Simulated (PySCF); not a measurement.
# Ionisation energy of At⁸⁰⁺ by level of theory

At⁸⁰⁺ [He] 2s2 2p1 [2p1/2^1, M_J = 1/2] → At⁸¹⁺ [He] 2s2, as a difference of total energies. Computed with PySCF 2.14 in an even-tempered Gaussian basis (16 s from 74 bohr⁻², ratio 2.4; 13 p from 97 bohr⁻², ratio 2.4; 5 d from 310 bohr⁻², ratio 2.6; 4 f from 460 bohr⁻², ratio 2.6), with the two-component X2C-1e Hamiltonian. Correlated levels: nothing frozen; the 22 highest virtual spinors dropped. "Screened" scales the spin-orbit matrix elements by Boettger's factors to mimic the two-electron term; Breit and QED terms are absent.

| method | ionisation energy (eV) |
| --- | --- |
| GHF (spin-free) | 24066.8 |
| GMP2 (spin-free) | 24066.9 |
| GHF (screened spin-orbit) | 26118.1 |
| GMP2 (screened spin-orbit) | 26115.3 |

How much does correlation contribute at GMP2 (screened spin-orbit)?

26115.3 − (26118.1) = -2.8 eV, measured against GHF (screened spin-orbit).

For this ion Breit and QED terms and the two-electron picture change, all absent here, outweigh the correlation shift from GHF to GMP2.

The spin-free rows lack the spin-orbit shift.

For comparison: 26090 ± 150 eV (theoretical estimate listed by NIST; NIST Atomic Spectra Database, ionization energies).
